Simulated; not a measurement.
Harmonic frequencies (cm⁻¹) at PBE0-D4/def2-TZVP from the program: 166, 206, 233, 357, 420, 483, 616, 717, 841, 1006, 1073, 1097, 1109, 1140, 1377, 1403, 1465, 1483, 1497, 1626, 1895, 3040, 3083, 3107, 3132, 3610, 3744.

Each molecule was computed in one conformer, which needn't be the lowest.

**Question.** Which molecule is it?
A. `CC1=C[SiH]1F`
B. `NB[SiH2]O`
C. `N[B](N)[AlH2]`
D. `CC1N=C1N`

**Answer.** D.

Wall times of runs on species here: PBE0-D4/def2-TZVP vibrational analysis (4 runs), 86 s to 1.7 min each. They ran on 2 to 4 threads of various AMD EPYC, Arm Neoverse and Intel Xeon processors (where recorded). Some shared hosts; development build.
